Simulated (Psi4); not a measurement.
The aim was a calculation of B₂Cl₃ (SMILES Cl[B]B(Cl)Cl), doublet, at a GFN2-xTB geometry with Psi4 with CCSD/STO-3G.

Here is a job for Psi4.
```
memory 2 GB

molecule {
0 2
  Cl    2.63679320   -0.46302174   -0.06788196
  B     1.04427191   -0.18337448   -0.02688388
  B    -0.47569971    0.08353302    0.01224648
  Cl   -1.14172032    1.72503999    0.05955151
  Cl   -1.66230000   -1.23265312    0.01263556
}

set basis sto-3g
set reference uhf

energy('ccssd')
print_variables()
```

It wrote (shortened):

```
Traceback (most recent call last):
  File "psi4", line 375, in <module>
  File "<string>", line 26, in <module>
  File "site-packages/psi4/driver/driver.py", line 461, in energy
  File "site-packages/psi4/driver/task_planner.py", line 255, in task_planner
  File "site-packages/psi4/driver/driver_util.py", line 222, in negotiate_derivative_type
  File "site-packages/psi4/driver/driver_util.py", line 358, in highest_analytic_derivative_available

psi4.driver.p4util.exceptions.MissingMethodError: Method=ccssd is not available for any derivative level. Did you mean? ccd ccsd cisd qcisd lccsd

Printing out the relevant lines from the Psithon --> Python processed input file:
      Cl   -1.66230000   -1.23265312    0.01263556
    """)
    core.IO.set_default_namespace("")
    core.set_global_option("BASIS", "sto-3g")
    core.set_global_option("REFERENCE", "uhf")
--> energy('ccssd')
    print_variables()

!----------------------------------------------------------------------------------!
!                                                                                  !
!  Method=ccssd is not available for any derivative level. Did you mean? ccd ccsd  !
!     cisd qcisd lccsd                                                             !
!                                                                                  !
!----------------------------------------------------------------------------------!
```

Task: Find the mistake and give the fix.

Result: The method is misspelt. The program stops before any SCF cycle: `psi4.driver.p4util.exceptions.MissingMethodError: Method=ccssd is not available for any derivative level. Did you mean? ccd ccsd cisd qcisd lccsd`. Mend: ccsd.
```diff
-energy('ccssd')
+energy('ccsd')
 print_variables()
```
The mended run converges to -1412.62492 Eh.
